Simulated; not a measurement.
Two structures, one formula

The two ends of one reaction step of CH3BClFO, closed shell (PBE0-D4/def2-TZVP).

A:

B1  (-0.118, -0.654, 0.579)
F2  (0.920, 0.167, -2.712)
O3  (-0.573, -0.445, 1.801)
C4  (-0.414, 0.778, 0.907)
H5  (0.812, -0.547, -2.133)
Cl6  (0.388, -1.996, -0.381)
H7  (-1.366, 1.240, 0.668)
H8  (0.351, 1.457, 1.271)
(Å)

B:

B1  (0.102, -1.236, -0.326)
F2  (0.393, -0.917, -1.581)
O3  (-0.138, -0.314, 0.609)
C4  (-0.101, 1.079, 0.338)
H5  (0.147, 1.284, -0.704)
Cl6  (0.033, -2.934, 0.107)
H7  (-1.081, 1.500, 0.569)
H8  (0.645, 1.537, 0.988)
(Å)

Program: an electronic-structure code. Basis: def2-TZVPP. Cores are frozen in the correlated methods. B3LYP uses VWN-RPA correlation.

Q: Which structure is lower at CCSD(T), and by how much? (An estimate is asked for; the value comes from the calculation.)

A: By the calculation: B, by 71.29 kcal/mol (electronic energy, against the other). By their contacts, A is a complex of CH₂BClO ([Cl][B]1[CH2][O]1) + HF and B is CH₃BClFO ([CH3][O][B]([F])[Cl]).

All methods give the same order:

```tsv
method	E(B) − E(A) (kcal/mol)
SPW92	-72.89
PBE-D4	-66.82
BLYP-D4	-68.39
r2SCAN-D4	-71.97
B97M-V	-72.01
PBE0-D4	-71.06
B3LYP-D4	-72.05
r2SCAN0-D4	-74.46
BHLYP-D4	-77.48
CAM-B3LYP-D4	-74.66
wB97X-V	-72.56
wB97M-V	-71.98
B2PLYP	-71.70
PBE-QIDH	-73.10
RPA on PBE	-69.38
HF	-81.41
MP2	-70.20
CCSD	-72.97
CCSD(T)	-71.29
```

No T1 diagnostic of these runs exceeds 0.013.

Labels in which every atom is bracketed show which atoms are joined, not bond orders.

For scale, one of the runs: CCSD(T)/def2-TZVPP, 208 basis functions (an equivalent command: `dft run in.yaml --threads 4`). Hardware: 4 CPU threads, shared host. Wall time 55 s; peak host memory 3 GiB.
